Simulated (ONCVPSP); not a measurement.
**Building the ONCV potential for Th (Z = 90) (PBE, scalar-relativistic).**

thorium (Th), optimised norm-conserving Vanderbilt (ONCV), made with ONCVPSP 4.0.1 (PBE, scalar-relativistic). Core [Xe] 4f14 5d10, reference 6s2 6p6 6d3 7s1. Waves: 6s+7s: rc 2.45 bohr, ncon 3, nbas 7, qcut 4.8 1/bohr, 2 projectors; 6p: rc 2.72 bohr, ncon 3, nbas 6, qcut 4.6 1/bohr, 2 projectors, debl 2.5 Ha; 6d: rc 4.00 bohr, ncon 3, nbas 7, qcut 3.4 1/bohr, 3 projectors, debl 2.5 Ha; f scattering state at 0.44 Ha: rc 3.85 bohr, ncon 4, nbas 8, qcut 3.3 1/bohr, 2 projectors, debl 1.5 Ha. Local part: polynomial inside 1.75 bohr (lpopt 5, dvloc0 0 Ha). Core correction: none.

In the f channel the program set the typed energies aside and used -0.104, 1.396 Ha.

All-electron outer shells of the reference configuration (PBE, scalar-relativistic, ld1.x):

```tsv
shell	level (eV)	outermost node (bohr)	outermost maximum (bohr)
6s	-44.85	0.81	1.42
6p	-22.40	0.93	1.69
7s	-4.03	1.82	3.58
6d	-2.52	1.13	2.46
```

(1) Estimate the cutoffs (Ha) at which the residual kinetic energy of the hardest occupied pseudo-wave falls to 1 and 0.1 mHa per electron.

(2) Does the potential have ghost states?

(3) Tests: 6s2 6p6 6d2 7s2; 6s2 6p6 6d2 7s1; 6s2 6p6 6d2 7s0; 5f1 6s2 6p6 6d1 7s2. Which has the largest error in its energy relative to the reference configuration, and how large is it?

## Answers

(1) 8.1 Ha and 9.5 Ha. The cutoffs count occupied waves only; projector 2 of the f channel, the hardest unoccupied one, needs 24 Ha at the loose tolerance.

(2) No bound ghost flagged; GHOST(+) flagged for s at 26.0 eV, f at 62.0 eV, p at 95.3 eV, d at 173.2 eV.

(3) 5f1 6s2 6p6 6d1 7s2, with +593 meV (all-electron minus pseudo) on -1.24 eV.

Timing: the ONCVPSP run behind this took 8.7 s of wall time on one thread (processor not recorded).
